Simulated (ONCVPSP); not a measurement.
**Pseudopotential generation for silicon (Si): ONCV, PBEsol, scalar-relativistic.**

- Element: Si (Z = 14)
- Generator: ONCVPSP 4.0.1
- Type: optimised norm-conserving Vanderbilt (ONCV)
- Functional: PBEsol
- Relativity: scalar-relativistic
- Frozen core: [Ne]
- Valence charge: 4
- Reference configuration: 3s2 3p2
- Partial waves: 3s: rc 1.90 bohr, ncon 4, nbas 7, qcut 3.7 1/bohr, 1 projector; 3p: rc 2.15 bohr, ncon 5, nbas 8, qcut 3.2 1/bohr, 1 projector; d scattering state at 0.19 Ha: rc 2.30 bohr, ncon 4, nbas 7, qcut 4.6 1/bohr, 3 projectors, debl 3.8 Ha
- Local potential: polynomial inside 1.55 bohr (lpopt 3, dvloc0 4 Ha)
- Core correction: Teter function, fcfact 5, rcfact 1.15

All-electron outer shells of the reference configuration (PBEsol, scalar-relativistic, ld1.x):

| shell | level (eV) | outermost node (bohr) | outermost maximum (bohr) |
| --- | --- | --- | --- |
| 2s | -139.13 | 0.15 | 0.45 |
| 2p | -95.42 | – | 0.39 |
| 3s | -10.77 | 0.72 | 1.80 |
| 3p | -4.06 | 0.72 | 2.17 |

Results:

```
Cutoffs needed             : 7.4 Ha and 27 Ha (the cutoffs (Ha) at which the residual kinetic energy of the hardest occupied pseudo-wave falls to 1 and 0.1 mHa per electron) The cutoffs count occupied waves only; projector 3 of the d channel, the hardest unoccupied one, needs 44 Ha at the loose tolerance.
Ghost test                 : no bound ghost flagged; no localised positive-energy state flagged
Largest excitation error   : +44 meV (all-electron minus pseudo) for 3s1 3p0, out of 4 test configurations
rms error of d²Exc/dni dnj : 1.75 mHa without and 0.34 mHa with the model core
```

Generation and tests took about 3.6 s on one core of a shared server CPU.
